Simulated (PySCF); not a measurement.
Method: PBE0/pcSseg-1 in PySCF (dipole) on a GFN2-xTB geometry, gas phase. Rigid rotors, one computed conformer each.

Species:
1. `[H]/[N:1]=[CH:2]\[C:3]([F:4])([F:5])[Si@@H:6]1[CH2:7][SiH2:8][SiH2:9]1` with N1–C2–C3–F4 32°, C2–C3–Si6–C7 -70°, C3–Si6–C7–Si8 -94°, Si6–C7–Si8–Si9 -11°, C7–Si8–Si9–Si6 9°, C3–Si6–Si9–Si8 96°
2. `[CH3:1][C@@H:2]1[SiH2:3][CH2:4][SiH2:5][CH2:6][Si@@H:7]1[PH2:8]` with C6–Si7–P8–H 80° and 173°, C1–C2–Si3–C4 -70°, C2–Si3–C4–Si5 -57°, Si3–C4–Si5–C6 55°, C4–Si5–C6–Si7 -52°
3. `[CH3:1][O:2][C:3](=[O:4])[c:5]1[p:6][cH:7][n:8][n:9]1[SiH3:10]` with C1–O2–C3–O4 0°, O2–C3–C5–P6 0°
4. `[CH3:1][CH2:2][Si:3]([CH3:4])([CH3:5])[O:6][SiH:7]1[CH2:8][CH2:9]1` with C1–C2–Si3–C4 -64°, C2–Si3–O6–Si7 168°, Si3–O6–Si7–C8 21°
5. `[CH3:1][S@@:2](=[O:3])[CH2:4][c:5]1[cH:6][cH:7][cH:8][cH:9][cH:10]1` with C1–S2–C4–C5 64°, S2–C4–C5–C6 -114°

Rotational constants (MHz) and dipole components (D):

```
set     A      B      C    μa    μb    μc
  P  1737  651.8  595.7  2.32  0.22  1.18
  Q  2207  594.3  584.4  0.61  0.47  0.04
  R  1415  717.6  543.2  0.42  0.18  0.03
  S  1359  953.1  566.3  2.59  0.44  0.00
  T  2841  652.7  615.9  3.75  0.88  0.95
```

Task: Which set belongs to which species?

Result: P = 1, Q = 4, R = 2, S = 3, T = 5.

- 1 (set P): mass 181.0 u, 9 heavy atoms, longest extent 7.6 Å, C1, near-prolate asymmetric top, Ia, Ib, Ic = 291.0, 775.3, 848.4 u·Å².
- 2 (set R): mass 178.0 u, 8 heavy atoms, longest extent 7.3 Å, C1, asymmetric top, Ia, Ib, Ic = 357.3, 704.2, 930.3 u·Å².
- 3 (set S): mass 174.0 u, 10 heavy atoms, longest extent 7.5 Å, Cs, asymmetric top, Ia, Ib, Ic = 371.8, 530.2, 892.4 u·Å².
- 4 (set Q): mass 160.1 u, 9 heavy atoms, longest extent 8.8 Å, C1, near-prolate asymmetric top, Ia, Ib, Ic = 229.0, 850.4, 864.7 u·Å².
- 5 (set T): mass 154.0 u, 10 heavy atoms, longest extent 7.6 Å, C1, near-prolate asymmetric top, Ia, Ib, Ic = 177.9, 774.3, 820.6 u·Å².

Each constant is 505379 MHz·u·Å² over a principal moment. Point groups hold within 0.08 Å; constants that symmetry makes equal can differ a little in the computed geometry, and forbidden dipole components can keep a residue. No structure here is proved a minimum.

Run times: 5 timed runs behind this (PBE0/pcSseg-1 NMR shielding; inputs of 17 to 25 atoms) took 38 s to 3.2 min of wall time each (median 61 s), on one thread of various Arm Neoverse and Intel Xeon processors (where recorded). Some hosts were shared with other jobs.
